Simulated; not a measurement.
Coupled-cluster diagnostics for CoCp(1,7-C2B9H11) (C7H16B9Co).

Geometry of the singlet (r2SCAN-D4/def2-SVP):

```xyz
33

B     2.272   -0.807   -1.342
B     2.353    0.055    0.219
B     1.726   -1.607    0.158
B     0.810   -0.225   -2.199
B     0.905   -0.384    1.153
B     0.794   -1.787   -1.336
B     0.027    1.007   -1.173
B    -0.616   -0.697   -1.235
B     1.807    0.901   -1.238
C    -2.775    1.045    0.240
C    -1.998    1.950    1.025
C    -1.588    1.272    2.219
C    -2.093   -0.057    2.163
C    -2.817   -0.202    0.935
C     0.033   -1.456    0.145
C     0.981    1.060    0.237
Co   -0.885    0.314    0.530
H    -3.191    1.245   -0.747
H    -1.727    2.967    0.741
H    -0.944    1.679    2.999
H    -1.903   -0.845    2.892
H    -3.280   -1.119    0.568
H    -0.497   -2.296    0.602
H     1.125    2.009    0.760
H     3.265   -1.161   -1.916
H     3.339    0.393    0.811
H     2.231   -2.548    0.703
H     0.749   -0.158   -3.397
H     0.965   -0.450    2.350
H     0.650   -2.866   -1.840
H    -0.495    1.993   -1.625
H    -1.647   -1.062   -1.737
H     2.423    1.836   -1.667
```

Correlated methods freeze 21 core orbitals; core or outer-core shells of Co are correlated, in sets that lack core-valence functions.

**Question.** Estimate the CCSD(T) correlation energy, the shares of MP2 and (T), T1 and the reference's ⟨S²⟩ for: charge 0, singlet, own geometry in def2-SVP; and the rough time on 2 threads of AMD EPYC 7R13 on a shared host and a share (18 GiB) of an NVIDIA H100 80GB HBM3.

**Answer.** 
```json
{"state": "charge 0, singlet, own geometry", "basis": "def2-SVP", "correlation (eV)": "-70.611", "MP2 share (%)": "94.8", "(T) share (%)": "5.4", "T1": "0.035", "⟨S²⟩ (pure)": "0.00 (0.00)", "wall time": "53 s", "remarks": "restricted SCF unstable"}
```
Customary marks for T1 are 0.02 (closed shells), 0.045 (open shells) and about 0.05 (3d metals). T1 exceeds 0.02 in 1 of 1 rows and 0.045 in 0; the higher it lies, the less the single-reference result can be trusted.
